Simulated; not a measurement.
`[NH2][GaH2]` + `B1CN1` → `[GaH2][N]1BC1` + NH₃ at 600 K and 1 bar (ligand exchange at a Ga–N bond).

Gas-phase electronic energies from the program, PBE0-D4/def2-TZVP geometries. CCSD(T)/CBS adds triple-zeta CCSD(T) − MP2 to the extrapolated MP2 energy (def2 sets, frozen cores). This one scheme is used for every species. For Ga outer-core shells are correlated without core-valence functions, which leaves a few kJ/mol of doubt a bond. Scalar relativity is left out up to krypton.

| species | CCSD(T)/CBS energy (Eh) | H − E (kJ/mol) | S (J/(mol·K)) |
| --- | --- | --- | --- |
| `[NH2][GaH2]` | -1981.05479 | 138.9 | 317.7 |
| `B1CN1` | -119.91915 | 176.3 | 306.2 |
| `[GaH2][N]1BC1` | -2044.47092 | 204.0 | 399.2 |
| NH₃ | -56.50880 | 112.4 | 219.5 |

H − E and S are ideal-gas, rigid-rotor, harmonic terms from PBE0-D4/def2-TZVP. 1 Eh = 2625.50 kJ/mol, R = 8.31446 J/(mol·K).

Task: By hand: ΔE, ΔH, ΔS and ΔG.

Result: ΔE = (-2044.47092) + (-56.50880) − (-1981.05479) − (-119.91915) = -0.00578 Eh = -15.2 kJ/mol. Δ(H − E) = 204.0 + 112.4 − 138.9 − 176.3 = 1.2, so ΔH = -14.0 kJ/mol. ΔS = 399.2 + 219.5 − 317.7 − 306.2 = -5.2 J/(mol·K). ΔG = -14.0 − 600 × (-5.2)/1000 = -10.9 kJ/mol.

Task: By hand: the equilibrium constant, and the temperature at which ΔG would vanish if ΔH and ΔS stayed fixed.

Result: log₁₀ K = −ΔG/(RT ln 10) = 0.9. ΔG = 0 at ΔH/ΔS = 2692 K, far beyond where these terms or the molecules hold.

The number of gas molecules stays the same, so ΔS is small and ΔH decides. A doubt of 5 kJ/mol in ΔE shifts log₁₀ K by 0.4 here. These are equilibria of isolated gas molecules and say nothing of rates. Largest T1 diagnostic: 0.014 (customary marks: 0.02 for closed shells, 0.045 for open ones).

Wall-clock times of runs on species here (4 to 9 atoms): PBE0-D4/def2-TZVP relaxation (4 runs), 2.3 to 68 s each; PBE0-D4/def2-TZVP vibrational analysis (4 runs), 7.5 s to 3.1 min each. They ran on 2 to 4 threads of various AMD EPYC, Arm Neoverse and Intel Xeon processors. The hosts were shared with other jobs. The program was a development build.
